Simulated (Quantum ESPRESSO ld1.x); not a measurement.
Question: Bk III, 95 electrons, occupied as [Rn] 5f9 (the NIST ground configuration). All-electron calculation, Dirac Kohn-Sham, LDA (Slater exchange, Perdew-Zunger correlation), spin-unpolarised, spherical densities, point nucleus; open shells are shared between the two j in proportion to 2j + 1. Program: ld1.x of Quantum ESPRESSO 7.5.

Spin-orbit splittings of the eigenvalues, e(l+1/2) - e(l-1/2), with zeta = 2 splitting/(2l+1) and mean radii in bohr:

| shell | occ. | splitting (eV) | zeta (eV) | <r> j=l-1/2 | <r> j=l+1/2 |
|---|---|---|---|---|---|
| 2p | 6 | ? | ? | 0.04177 | 0.05271 |
| 3p | 6 | 1168 | 778.3 | 0.1271 | 0.1467 |
| 3d | 10 | 229.2 | 91.70 | 0.1261 | 0.1318 |
| 4p | 6 | 312.7 | 208.5 | 0.2910 | 0.3291 |
| 4d | 10 | 56.33 | 22.53 | 0.3236 | 0.3346 |
| 4f | 14 | 15.33 | 4.380 | 0.3190 | 0.3244 |
| 5p | 6 | 79.18 | 52.78 | 0.6213 | 0.7023 |
| 5d | 10 | 11.75 | 4.701 | 0.7742 | 0.8024 |
| 5f | 9 | 1.473 | 0.4209 | 1.206 | 1.250 |
| 6p | 6 | 12.29 | 8.193 | 1.486 | 1.749 |

Estimate the 2p splitting.

Answer: 4997 eV (zeta = 3332 eV).

The run behind this took 0.87 s of wall time on one thread (processor not recorded).
